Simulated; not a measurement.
The gradient vanishes at this geometry of H6O2Si2 (point group C1).

```xyz
10

O      2.1700     0.6566     0.0240
Si     1.0966    -0.6277    -0.0211
Si    -1.1161     0.0459    -0.5143
O     -1.7249     1.0693     0.6707
H      1.8810     1.4320     0.5292
H      1.0849    -1.3705     1.2894
H      1.6319    -1.5529    -1.0668
H     -1.9820    -1.1731    -0.6830
H     -1.1785     0.8535    -1.7701
H     -1.8629     0.6670     1.5420
```
Charge 0, spin multiplicity 1.

Task: Is this stationary point a minimum or a saddle point for PBE/def2-TZVP, restricted as run? Give the evidence from the Hessian.

Result: Minimum. Vibrational wavenumbers (cm⁻¹): 48, 111, 176, 203, 248, 381, 417, 518, 687, 699, 788, 789 (the lowest ones). Another start of this set ends 0.025 eV lower at this level (same bonds; that end against this one: sorted bond angles differing by up to 13°; O–Si–Si–O torsions 18° against 63°; C1).
